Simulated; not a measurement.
Program: an electronic-structure code.

Input:

```yaml
crystal:
  periodic: [false, false, false]
  atoms:
    - { symbol: B, position_ang: [-0.02799, 0.15423, 0.092715] }
    - { symbol: "N", position_ang: [-0.028853, 0.043391, 1.506312] }
    - { symbol: H, position_ang: [-0.883817, 0.037427, 2.053917] }
    - { symbol: H, position_ang: [0.802552, 0.198144, 2.068238] }
    - { symbol: C, position_ang: [1.350288, 0.303081, -0.670254] }
    - { symbol: H, position_ang: [1.555332, -0.619072, -1.2444] }
    - { symbol: H, position_ang: [1.31008, 1.117523, -1.414031] }
    - { symbol: H, position_ang: [2.218592, 0.481693, -0.014625] }
    - { symbol: C, position_ang: [-1.40213, 0.093097, -0.688895] }
    - { symbol: H, position_ang: [-2.281754, -0.107096, -0.055132] }
    - { symbol: H, position_ang: [-1.577112, 1.051977, -1.210199] }
    - { symbol: H, position_ang: [-1.372745, -0.675855, -1.480539] }
    - { symbol: Cl, position_ang: [0.306174, -3.281471, 1.308678] }
    - { symbol: H, position_ang: [0.12201, 0.25423, 0.092715] }
basis:
  gaussian: { orbitals: def2-SVP }
hamiltonian:
  xc: b3lyp
neb:
  order_check: false
  images: 9
  f_tol: 0.03
  max_iterations: 8
  optimiser: fire
  climbing: immediate
  final_atoms:
    - { symbol: B, position_ang: [0.01049489, -0.61390268, 0.03636886] }
    - { symbol: "N", position_ang: [0.01455049, -0.08870798, 1.61534331] }
    - { symbol: H, position_ang: [-0.80823918, -0.4501423, 2.10589063] }
    - { symbol: H, position_ang: [0.01174088, 0.93354298, 1.6790024] }
    - { symbol: C, position_ang: [1.3772163, -0.09466242, -0.63242239] }
    - { symbol: H, position_ang: [1.45415952, -0.46715917, -1.66734187] }
    - { symbol: H, position_ang: [1.42632922, 1.00966743, -0.69343369] }
    - { symbol: H, position_ang: [2.28490733, -0.4427934, -0.10700774] }
    - { symbol: C, position_ang: [-1.36278088, -0.10129753, -0.62390751] }
    - { symbol: H, position_ang: [-2.26561402, -0.45600129, -0.09455491] }
    - { symbol: H, position_ang: [-1.41870212, 1.00289628, -0.68208558] }
    - { symbol: H, position_ang: [-1.44291382, -0.47170424, -1.65933521] }
    - { symbol: Cl, position_ang: [0.01606721, -2.50161483, 0.29866438] }
    - { symbol: H, position_ang: [0.84328217, -0.44522185, 2.09941931] }
  initial_path: idpp
```

Launched with:

```bash
$ dft run input.yaml --threads 4 --pin off --max-ram 5120MiB --backend cpu --events-out ev --progress --plain --runs-dir out
```

Question: What happens when this is run, and what is wrong with the input?

Answer: The last atom was typed 0.18 Å from the first. The program accepted the input, but its numbers aren't properties of this system. The calculation hadn't finished when its time ran out.

```
WARN: NEB end point (image 0): max|allowed force component| = 1.388e3 eV/Å (the criterion of neb.relax_end_points is 1.000e-2). That is over neb.f_tol: it is no minimum, so the barrier can be far off. Relax it first
NEB end point (image 10): max|allowed force component| = 7.054e-3 eV/Å (the criterion of neb.relax_end_points is 1.000e-2)
NEB iter   1: max|band force component| = 1.850e2 eV/Å  barrier→ = -144.1825 eV  barrier← = 58.1622 eV  CI = image 1  Δτ_max = 0.2000 Å  (604 SCF iters)
NEB iter   2: max|band force component| = 8.757e1 eV/Å  barrier→ = -176.0431 eV  barrier← = 26.3016 eV  CI = image 1  Δτ_max = 0.2000 Å  (293 SCF iters)
NEB iter   3: max|band force component| = 3.691e2 eV/Å  barrier→ = -133.9179 eV  barrier← = 68.4268 eV  CI = image 1  Δτ_max = 0.2000 Å  (310 SCF iters)
NEB iter   4: max|band force component| = 1.148e3 eV/Å  barrier→ = -50.6400 eV  barrier← = 151.7048 eV  CI = image 1  Δτ_max = 0.2000 Å  (278 SCF iters)
NEB iter   5: max|band force component| = 1.519e2 eV/Å  barrier→ = -164.4165 eV  barrier← = 37.9283 eV  CI = image 1  Δτ_max = 0.0381 Å  (258 SCF iters)
Error: SIGTERM received: run cancelled behind 597 evaluations of the mean field
```

The B3LYP/def2-SVP path search behind this (14 atoms in its input) was stopped at its time limit after 90 s of wall time on 4 threads of Arm Neoverse V2, with a peak memory of 0.29 GiB. The host was shared, so the time is rough. The program was a development build.
